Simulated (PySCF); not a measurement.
These compounds are isomers of formula C$_{7}$H$_{10}$OSi.

A. `C=CCC1=CC(=O)[SiH2]C1`
B. SMILES C#CC(=O)/C=C/[SiH](C)C
C. `C#C[C@@H]1[C@H](C=C)C[Si@@H]1O`
D. `C=C(C)c1coc([SiH3])c1`

Spectrum 1. $^{13}$C{$^{1}$H} NMR (computed): δ 152.3 (CH), 119.2 (CH2), 86.2 (C), 80.4 (CH), 36.5 (CH), 33.5 (CH), 32.4 (CH2).

Spectrum 2. $^{13}$C{$^{1}$H} NMR (computed): δ 235.7 (C), 184.3 (C), 147.8 (CH), 145.3 (CH), 125.9 (CH2), 50.0 (CH2), 15.3 (CH2).

Spectrum 3. $^{13}$C{$^{1}$H} NMR (computed): δ 176.9 (C), 158.1 (CH), 149.8 (CH), 88.4 (C), 87.3 (CH), -2.6 (CH3).

Spectrum 4. $^{13}$C{$^{1}$H} NMR (computed): δ 154.3 (C), 150.9 (CH), 141.9 (C), 134.4 (C), 128.0 (CH), 116.3 (CH2), 23.7 (CH3).

Method: geometry from GFN2-xTB, σ from GIAO-PBE0/pcSseg-1, in PySCF (a single conformation, non-relativistic, one averaged value for each set of equivalent atoms, no solvent).

References, each an isolated molecule treated in the same way: TMS for $^{13}$C (186.93 ppm). Shifts are as computed. Against solution values, carbons near 30 ppm lie about +3 ppm off and those near 130 ppm about +5 ppm. Of 1211 compounds with measured shifts, 218 miss one by over three times the rms of a fit or turn the order of signals round; such compounds aren't used in these exercises.

Question: Which spectrum belongs to which compound?

Answer: 1–C, 2–A, 3–B, 4–D.

- Spectrum 1 (C): 7 $^{13}$C signals; δC 152.3 is an alkene CH; δC 119.2 is a terminal =CH2 carbon.
- Spectrum 2 (A): 7 $^{13}$C signals; δC 184.3 is a β carbon of a C=C–C=O unit; δC 147.8 is an α carbon of a C=C–C=O unit.
- Spectrum 3 (B): 6 $^{13}$C signals; δC 158.1 is a β carbon of a C=C–C=O unit; δC 149.8 is an α carbon of a C=C–C=O unit.
- Spectrum 4 (D): 7 $^{13}$C signals; δC 141.9 is a fully substituted alkene carbon; δC 128.0 is an aromatic CH.

Timing: 4 timed runs behind this (PBE0/pcSseg-1 NMR shielding; inputs of 19 atoms) took 35 s to 2.4 min of wall time each, on one thread of various Arm Neoverse and Intel Xeon processors. The hosts were shared with other jobs.
